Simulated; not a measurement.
Question: Lv, 116 electrons, occupied as [Rn] 5f14 6d10 7s2 7p4 (a chosen configuration; the ground configuration is not known). Calculated with a radial shooting solver on a logarithmic mesh with Libxc functionals: scalar-relativistic Kohn-Sham, r2SCAN, spin-polarised, spherical densities, finite nucleus; open shells are filled with parallel spins first (spin-orbit coupling, left out, can overturn this in heavy ions); meta-GGA in the generalised Kohn-Sham scheme; Fermi nuclear charge, rms radius 6.12 fm (estimated from 0.836 A^(1/3) + 0.57 fm). Some entries of the table are withheld. Estimate them.

| orbital | occ. | eigenvalue (hartree) | <r> (bohr) |
|---|---|---|---|
| 1s up | 1 | -7798.367 | 0.009131 |
| 1s down | 1 | -7798.366 | 0.009131 |
| 2s up | 1 | -1619.031 | 0.03841 |
| 2s down | 1 | -1619.031 | 0.03841 |
| 2p up | 3 | -1182.498 | 0.03966 |
| 2p down | 3 | -1182.497 | 0.03966 |
| 3s up | 1 | -438.8624 | 0.1008 |
| 3s down | 1 | -438.8620 | 0.1008 |
| 3p up | 3 | -322.8105 | 0.1118 |
| 3p down | 3 | -322.8102 | 0.1118 |
| 3d up | 5 | -257.5220 | 0.1037 |
| 3d down | 5 | -257.5216 | 0.1037 |
| 4s up | 1 | -128.3411 | 0.2150 |
| 4s down | 1 | -128.3404 | 0.2150 |
| 4p up | 3 | -90.80992 | 0.2444 |
| 4p down | 3 | -90.80932 | 0.2444 |
| 4d up | 5 | -65.91695 | 0.2529 |
| 4d down | 5 | -65.91629 | 0.2529 |
| 4f up | 7 | -43.54951 | 0.2393 |
| 4f down | 7 | -43.54886 | 0.2393 |
| 5s up | 1 | -34.80062 | 0.4230 |
| 5s down | 1 | -34.79874 | 0.4230 |
| 5p up | 3 | -22.28501 | 0.4932 |
| 5p down | 3 | -22.28363 | 0.4932 |
| 5d up | 5 | -13.06521 | 0.5530 |
| 5d down | 5 | -13.06365 | 0.5530 |
| 6s up | 1 | -7.10785 | 0.8441 |
| 6s down | 1 | -7.10350 | 0.8443 |
| 5f up | 7 | -4.69190 | 0.6400 |
| 5f down | 7 | -4.68969 | 0.6399 |
| 6p up | 3 | -3.54245 | 1.053 |
| 6p down | 3 | -3.54099 | 1.053 |
| 6d up | 5 | -0.99943 | 1.412 |
| 6d down | 5 | -0.99251 | 1.399 |
| 7s up | 1 | (1) | 1.984 |
| 7s down | 1 | (2) | 1.941 |
| 7p up | 3 | (3) | 2.990 |
| 7p down | 1 | (4) | 3.097 |

Answer: 
(1) 7s up eigenvalue (hartree): -0.82939
(2) 7s down eigenvalue (hartree): -0.79069
(3) 7p up eigenvalue (hartree): -0.22140
(4) 7p down eigenvalue (hartree): -0.15966

The calculation behind this needed 0.36 s (wall time) on one thread (processor not recorded).
